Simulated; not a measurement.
Correlation energies from several functionals, in hartree. Species: Lr2+ [Rn] 5f14 7s1; At2+ [Hg] 6p3; Cr+ [Ar] 3d5; Zn [Ar] 3d10 4s2; Re+ [Xe] 4f14 5d5 6s1. Method: non-relativistic Kohn-Sham, exchange-only B88, spin-polarised, spherical densities, point nucleus; computed with a radial shooting solver on a logarithmic mesh with Libxc functionals. Every spin shell is full or empty, so the densities are truly spherical. Functionals are evaluated on that one density, not self-consistently.

[
 {"functional": "PW92", "Lr2+": "-11.005", "At2+": "-8.7618", "Cr+": "-1.9187", "Zn": "-2.6512", "Re+": "-7.6067"},
 {"functional": "PZ", "Lr2+": "-11.019", "At2+": "-8.7683", "Cr+": "-1.9086", "Zn": "-2.6472", "Re+": "-7.6061"},
 {"functional": "PW91", "Lr2+": "-7.0902", "At2+": "-5.5404", "Cr+": "-1.0644", "Zn": "-1.5193", "Re+": "-4.7727"},
 {"functional": "OP (B88)", "Lr2+": "-5.5716", "At2+": "-4.4394", "Cr+": "-0.96725", "Zn": "-1.3741", "Re+": "-3.8536"},
 {"functional": "revTPSS", "Lr2+": "-6.6686", "At2+": "-5.2002", "Cr+": "-0.99499", "Zn": "-1.4278", "Re+": "-4.4717"},
 {"functional": "SCAN", "Lr2+": "-6.6971", "At2+": "-5.1909", "Cr+": "-0.97817", "Zn": "-1.4240", "Re+": "-4.4929"},
 {"functional": "r2SCAN", "Lr2+": "-6.7005", "At2+": "-5.2096", "Cr+": "-0.98487", "Zn": "-1.4329", "Re+": "-4.5093"},
 {"functional": "Tao-Mo", "Lr2+": "-6.5117", "At2+": "-5.0491", "Cr+": "-0.91711", "Zn": "-1.3343", "Re+": "-4.3375"}
]

Time and hardware: 5 timed runs behind this took 0.23 to 0.51 s of wall time each (median 0.41 s), on one thread (processor not recorded).
